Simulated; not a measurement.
System: H2F2, charge 0, multiplicity 1. 
Structure (B3LYP-D3(BJ)/def2-TZVP minimum search):
```xyz
4

F      0.0522    -0.1126    -1.4136
H     -0.0002    -0.2197    -0.4895
F     -0.0549     0.0342     1.2965
H      0.0239     0.9251     1.5435
```
Charge 0, spin multiplicity 1.

Basis-set convergence of Hartree-Fock and CCSD(T) correlation energies (hartree) with the program. Correlated levels leave the core frozen unless marked. Spin-orbit coupling is left out. No relativistic terms.

```csv
basis,functions,E(HF),"E(corr, CCSD(T))"
def2-SVP,38,-199.87327,-0.41573
def2-TZVPP,90,-200.13564,-0.56086
def2-QZVPP,174,-200.14507,-0.61183
```

Extrapolating the two largest sets (X = 3 and 4) as X^-3: E(corr) = (64·(-0.61183) - 27·(-0.56086))/37 = -0.6490 Eh, an estimate of the basis-set limit. The largest set recovers 94.3 % of it, the smallest 64.1 %.
